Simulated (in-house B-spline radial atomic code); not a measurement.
Configurations of Rn⁴⁺, with energies counted from [Xe] 4f14 5d10 6s2 6p2. Computed with a B-spline radial code for spherical atoms: Dirac-Hartree-Fock, average of configuration, Fermi nucleus of rms radius 5.6915 fm. Energies include first-order Breit, QED and recoil terms.

Occupations are held fixed; configurations that lie above the ionisation limit could autoionise.

| configuration | E - E(ref) (eV) | highest orbital | its <r> (bohr) |
| --- | --- | --- | --- |
| [Xe] 4f14 5d10 6s2 6p1 9s1 | 38.047 | 9s1/2 | 8.987 |
| [Xe] 4f14 5d10 6s1 6p2 9f1 | 60.195 | 9f7/2 | 15.7 |
| [Xe] 4f14 5d9 6s2 6p2 8f1 | 89.727 | 8f7/2 | 11.37 |
| [Xe] 4f13 5d10 6s2 6p2 6d1 | 247 | 6d5/2 | 2.809 |
| [Xe] 4f13 5d10 6s2 6p2 10d1 | 272.65 | 10d5/2 | 16.02 |
| [Kr] 4d9 4f14 5s2 5p6 5d10 6s2 6p2 7s1 | 570.09 | 7s1/2 | 3.505 |
| [Kr] 4d9 4f14 5s2 5p6 5d10 6s2 6p2 7f1 | 588.72 | 7f7/2 | 7.702 |
| [Kr] 4d9 4f14 5s2 5p6 5d10 6s2 6p2 8g1 | 594.84 | 8g7/2 | 16.86 |

(1) Order these further configurations by energy, lowest first.
A. [Xe] 4f14 5d9 6s2 6p2 7f1
B. [Kr] 4d9 4f14 5s2 5p6 5d10 5g1 6s2 6p2
C. [Xe] 4f14 5d10 6s1 6p2 6g1
D. [Xe] 4f14 5d9 6s2 6p2 10f1
E. [Xe] 4f14 5d10 6s2 6p1 6d1

(2) How far above the reference does [Xe] 4f14 5d10 6s1 6p2 10g1 lie?

(3) How far above the reference does [Xe] 4f14 5d10 6s1 6p2 8d1 lie?

(4) How far above the reference does [Kr] 4d9 4f14 5s2 5p6 5d10 6s2 6p2 6g1 lie?

Answers

(1) E (18.948 eV), C (56.671 eV), A (86.454 eV), D (93.124 eV), B (586.49 eV).

(2) 62.801 eV; its least bound orbital is 10g7/2 with <r> = 27.59 bohr.

(3) 54.674 eV; its least bound orbital is 8d5/2 with <r> = 8.385 bohr.

(4) 590.66 eV; its least bound orbital is 6g7/2 with <r> = 8.579 bohr.

Time and hardware: 17 timed runs behind this took 1.2 to 3.3 s of wall time each (median 1.6 s), on one thread (processor not recorded).
